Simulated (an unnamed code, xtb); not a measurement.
**C3H11BSSi: which of two structures lies lower**

We compare X, a singlet given by its coordinates, with Y, `CCSBC[SiH3]`, a singlet. Both are isolated molecules in the gas phase, relaxed with PBE-D3(BJ)/def2-SVP; the shapes shown needn't be the lowest conformers.

X (Å):

```xyz
17

C    -0.9822   -0.0895    0.8343
C     0.4623   -0.4062    0.4271
C     2.1022    0.1964   -1.7288
B     0.7584   -0.3378   -1.1282
S     0.9879    1.7109   -1.8538
Si   -0.1177    1.2777   -3.6936
H    -1.1589   -0.2213    1.9223
H    -1.2430    0.9590    0.5791
H    -1.7033   -0.7405    0.2977
H     0.7078   -1.4562    0.7208
H     1.1762    0.2260    1.0010
H    -0.0170   -0.8771   -1.9133
H     2.9235    0.4879   -1.0474
H     2.4748   -0.0995   -2.7251
H    -0.0766    2.5262   -4.5313
H     0.5778    0.1559   -4.4063
H    -1.5455    0.9388   -3.3880
```

Close contacts (Å): C1–C2 1.53, C2–B4 1.58, C3–B4 1.57, C3–S5 1.88, B4–S5 2.19, S5–Si6 2.19, C1–H7 1.11, C1–H8 1.11, C1–H9 1.11, C2–H10 1.12, C2–H11 1.11, C3–H13 1.11, C3–H14 1.10, B4–H12 1.23, Si6–H15 1.50, Si6–H16 1.50, Si6–H17 1.50.

Y (Å):

```yaml
atoms:
  - { symbol: C, position_ang: [1.0029, -2.0415, -0.9003] }
  - { symbol: C, position_ang: [-0.1598, -1.2279, -0.3428] }
  - { symbol: C, position_ang: [1.6256, 1.3351, 0.6681] }
  - { symbol: B, position_ang: [0.6752, 1.5458, -0.5542] }
  - { symbol: S, position_ang: [-0.4458, 0.3498, -1.2586] }
  - { symbol: Si, position_ang: [0.6875, 1.8489, 2.2449] }
  - { symbol: H, position_ang: [0.8511, -2.2757, -1.9729] }
  - { symbol: H, position_ang: [1.9612, -1.4915, -0.8107] }
  - { symbol: H, position_ang: [1.1050, -3.0006, -0.3507] }
  - { symbol: H, position_ang: [-1.1144, -1.7842, -0.4316] }
  - { symbol: H, position_ang: [-0.0247, -0.9900, 0.7311] }
  - { symbol: H, position_ang: [0.5696, 2.6341, -1.0915] }
  - { symbol: H, position_ang: [2.5131, 1.9999, 0.6109] }
  - { symbol: H, position_ang: [1.9698, 0.2926, 0.8264] }
  - { symbol: H, position_ang: [1.5992, 1.7781, 3.4424] }
  - { symbol: H, position_ang: [0.1637, 3.2528, 2.1232] }
  - { symbol: H, position_ang: [-0.4747, 0.9214, 2.4799] }
```

Runs give these differences E(Y) − E(X): GFN2-xTB −1.4 kcal/mol; HF/STO-3G −13.2 kcal/mol (at GFN2-xTB geometries); r2SCAN-D4/def2-SVP −13.4 kcal/mol (at GFN2-xTB geometries).

Question: Estimate E(Y) − E(X) at the level CCSD(T)/def2-SVP + ΔMP2/def2-TZVPP.

Answer: Calculated at CCSD(T)/def2-SVP + ΔMP2/def2-TZVPP: E(Y) − E(X) = −10.7 kcal/mol, so structure Y lies lower.

How the difference moves with the method:

```
                             level             geometry  E(Y) − E(X) (kcal/mol)  departure from the last row (kcal/mol)  job, with rough time for the two
                          GFN2-xTB             GFN2-xTB                      −1.4                                    +9.3                      optimisation
                         HF/STO-3G             GFN2-xTB                     −13.2                                    −2.6              single point, 0.44 s
                r2SCAN-D4/def2-SVP             GFN2-xTB                     −13.4                                    −2.7               single point, 4.7 s
               PBE-D3(BJ)/def2-SVP  PBE-D3(BJ)/def2-SVP                     −11.3                                    −0.7                optimisation, 41 s
                       HF/def2-SVP  PBE-D3(BJ)/def2-SVP                     −14.9                                    −4.2           part of the CCSD(T) run
                      MP2/def2-SVP  PBE-D3(BJ)/def2-SVP                     −12.6                                    −1.9           part of the CCSD(T) run
                  CCSD(T)/def2-SVP  PBE-D3(BJ)/def2-SVP                     −13.0                                    −2.4                      single point
CCSD(T)/def2-SVP + ΔMP2/def2-TZVPP  PBE-D3(BJ)/def2-SVP                     −10.7                                                        single point, 76 s
```

None of the levels shown reverses the order. The largest departure from CCSD(T)/def2-SVP + ΔMP2/def2-TZVPP is that of GFN2-xTB, 9.3 kcal/mol. The last row adds to CCSD(T) the change of the MP2 difference between the two basis sets, here +2.4 kcal/mol.

With thermal terms from frequencies at re-optimised GFN2-xTB minima (ideal gas, soft modes damped towards free rotors, one conformer each, 298.15 K, 1 atm): on the last row, ΔE + ΔZPE = −10.8, ΔH = −10.9, ΔG = −10.8 kcal/mol.

The correlated steps freeze 14 core orbitals. Run with the unnamed code, xtb 6.7.1; the last row on 4 threads of Arm Neoverse V1 on a shared host.
